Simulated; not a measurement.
Pt74+, configuration [He] 2s2. All-electron calculation, scalar-relativistic Kohn-Sham, LDA (Slater exchange, Perdew-Wang correlation), spin-polarised, spherical densities, finite nucleus; Fermi nuclear charge, rms radius 5.427 fm. Program: a radial shooting solver on a logarithmic mesh with Libxc functionals.

Normalised radial functions P(r) = r R(r), r in bohr:

r	2s	2p
0.001499	1.0475	0.0453
0.001983	1.2619	0.0720
0.002624	1.4972	0.1142
0.003472	1.7392	0.1804
0.004593	1.9616	0.2834
0.006127	2.1237	0.4466
0.008106	2.1491	0.6851
0.01073	1.9568	1.0295
0.01419	1.4521	1.5028
0.01878	0.5655	2.1079
0.02484	-0.6859	2.8005
0.03314	-2.1655	3.4757
0.04384	-3.4069	3.8828
0.05801	-3.9758	3.8063
0.07676	-3.5833	3.1367
0.1016	-2.4315	2.0534
0.1355	-1.1377	0.9653
0.1792	-0.3478	0.3070
0.2371	-0.0600	0.0570

2s: eigenvalue -21749 eV, 1 radial node at r = 0.0215 bohr, <r> = 0.0695 bohr, 90 % of the charge inside 0.107 bohr. 2p (empty): eigenvalue -20108 eV, 0 radial nodes, <r> = 0.0618 bohr, 90 % of the charge inside 0.100 bohr.

Cost: the calculation behind this took 0.07 s on one thread of Arm Neoverse N1. The host was shared with other jobs, which can slow a run.
